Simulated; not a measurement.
Isoelectronic series with 32 electrons, all held in the configuration [Ar] 3d10 4s2 4p2, which need not be the ground one along the series. All-electron calculation, non-relativistic Kohn-Sham, PBE, spin-polarised, spherical densities, point nucleus; open shells are filled with parallel spins first (spin-orbit coupling, left out, can overturn this in heavy ions). Program: a radial shooting solver on a logarithmic mesh with Libxc functionals. Total energies (hartree) and mean radii <r> (bohr) (* marks an orbital that is empty in some or all of the ions):

[
 {"ion": "Ge", "E (hartree)": "-2076.66022", "4p down*": "2.945", "4p up": "2.854", "4s down": "2.146", "4s up": "2.159", "3d down": "0.7304"},
 {"ion": "Zr8+", "E (hartree)": "-3522.06989", "4p down*": "1.200", "4p up": "1.197", "4s down": "1.131", "4s up": "1.131", "3d down": "0.4463"},
 {"ion": "Cd16+", "E (hartree)": "-5369.96997", "4p down*": "0.8208", "4p up": "0.8200", "4s down": "0.8016", "4s up": "0.8014", "3d down": "0.3284"},
 {"ion": "Ba24+", "E (hartree)": "-7618.7970", "4p down*": "0.6309", "4p up": "0.6305", "4s down": "0.6262", "4s up": "0.6260", "3d down": "0.2610"},
 {"ion": "Gd32+", "E (hartree)": "-10268.0937", "4p down*": "0.5143", "4p up": "0.5141", "4s down": "0.5154", "4s up": "0.5151", "3d down": "0.2170"},
 {"ion": "Hf40+", "E (hartree)": "-13317.6644", "4p down*": "0.4347", "4p up": "0.4346", "4s down": "0.4384", "4s up": "0.4383", "3d down": "0.1858"},
 {"ion": "Hg48+", "E (hartree)": "-16767.4097", "4p down*": "0.3768", "4p up": "0.3767", "4s down": "0.3818", "4s up": "0.3816", "3d down": "0.1626"},
 {"ion": "Ra56+", "E (hartree)": "-20617.2733", "4p down*": "0.3327", "4p up": "0.3326", "4s down": "0.3382", "4s up": "0.3381", "3d down": "0.1445"},
 {"ion": "Cm64+", "E (hartree)": "-24867.2208", "4p down*": "0.2979", "4p up": "0.2978", "4s down": "0.3037", "4s up": "0.3036", "3d down": "0.1301"},
 {"ion": "Rf72+", "E (hartree)": "-29517.2302", "4p down*": "0.2697", "4p up": "0.2697", "4s down": "0.2756", "4s up": "0.2755", "3d down": "0.1183"},
 {"ion": "Cn80+", "E (hartree)": "-34567.2864", "4p down*": "0.2464", "4p up": "0.2464", "4s down": "0.2522", "4s up": "0.2522", "3d down": "0.1085"}
]

Run times: 11 timed runs behind this took 0.12 to 2.7 s of wall time each (median 0.13 s), on one thread of Arm Neoverse V2. The hosts were shared with other jobs, which can slow a run.
